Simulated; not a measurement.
CH$_{4}$FInSe, SMILES `C[Se][InH][F]`. The species carries charge 0 and has multiplicity 1. In takes the def2 core potential. The geometry is a stationary point of PBE0-D4/def2-TZVP. It is one conformer, not always the lowest.

```xyz
8

C    -1.057   -0.661   -0.776
Se    0.661    0.054   -1.412
In    1.498    0.872    0.759
F     0.111    0.449    2.087
H    -1.850   -0.140   -1.307
H    -1.081   -1.723   -1.010
H    -1.156   -0.508    0.296
H     2.875    1.657    1.364
```

Question: What is the dipole moment at B3LYP/def2-TZVPP? (An estimate is asked.)

Answer: the program gave: 1.52 D, with components (0.89, 0.20, -1.21) D in this frame, pointing from negative to positive charge.

Question: And with PBE, r2SCAN, ωB97M-V? (Estimate.)

Answer: Computed: PBE 1.39 D, r2SCAN 1.36 D, ωB97M-V 1.46 D.

Question: Give the Mulliken charges with B3LYP, ωB97M-V, r2SCAN in def2-TZVPP. (An estimate is asked.)

Answer: the program gave:
```json
{"atom": "C1", "B3LYP": "-0.35", "ωB97M-V": "-0.39", "r2SCAN": "-0.23"}
{"atom": "Se2", "B3LYP": "-0.21", "ωB97M-V": "-0.19", "r2SCAN": "-0.23"}
{"atom": "In3", "B3LYP": "0.74", "ωB97M-V": "0.69", "r2SCAN": "0.72"}
{"atom": "F4", "B3LYP": "-0.51", "ωB97M-V": "-0.51", "r2SCAN": "-0.51"}
{"atom": "H5", "B3LYP": "0.13", "ωB97M-V": "0.15", "r2SCAN": "0.10"}
{"atom": "H6", "B3LYP": "0.13", "ωB97M-V": "0.15", "r2SCAN": "0.10"}
{"atom": "H7", "B3LYP": "0.15", "ωB97M-V": "0.16", "r2SCAN": "0.12"}
{"atom": "H8", "B3LYP": "-0.09", "ωB97M-V": "-0.04", "r2SCAN": "-0.08"}
```

B3LYP here is the variant with VWN-RPA as its local correlation; programs differ in this.

Wall-clock times of runs on this molecule (8 atoms): PBE0-D4/def2-TZVPP single point, 3 s; B97M-V/def2-TZVPP single point, 10 s; wB97M-V/def2-TZVPP single point, 14 s; PBE0-D4/def2-TZVP vibrational analysis, 2.2 min; PBE0-D4/def2-TZVP relaxation, 2.2 min. They ran on 4 threads of Arm Neoverse V1. The hosts were shared, and the program was a development build.
